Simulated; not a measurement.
Coulomb parameter of the 6d shell of neutral seaborgium in the model configuration [Rn] 5f14 6d3 7s2 7p1, as a second difference U = [E(n + 0.5) + E(n - 0.5) - 2 E(n)] / (0.5)^2 with all orbitals relaxed. "Bare": the charge of the atom changes with n. "Screened": the 7p shell takes up the change at fixed total charge, which measures U(6d,6d) + U(7p,7p) - 2 U(6d,7p). Method: scalar-relativistic Kohn-Sham, LDA (Slater exchange, Perdew-Wang correlation), spin-unpolarised, spherical densities, finite nucleus; Fermi nuclear charge, rms radius 5.97 fm (estimated from 0.836 A^(1/3) + 0.57 fm); computed with a radial shooting solver on a logarithmic mesh with Libxc functionals.

case,configuration,E - E(n) (eV)
start,[Rn] 5f14 6d3 7s2 7p1,0.000
bare +0.5,[Rn] 5f14 6d3.5 7s2 7p1,-2.262
bare -0.5,[Rn] 5f14 6d2.5 7s2 7p1,4.131
screened +0.5,[Rn] 5f14 6d3.5 7s2 7p0.5,-1.819
screened -0.5,[Rn] 5f14 6d2.5 7s2 7p1.5,2.192

U(bare) = 7.475 eV, U(screened by 7p) = 1.494 eV, against the Slater integral F0(6d,6d) = 11.210 eV with frozen orbitals. The step up makes a negative ion, whose loosely bound charge lowers the bare value.

Time and hardware: 5 timed runs behind this took 0.21 to 0.23 s of wall time each (median 0.22 s), on one thread (processor not recorded).
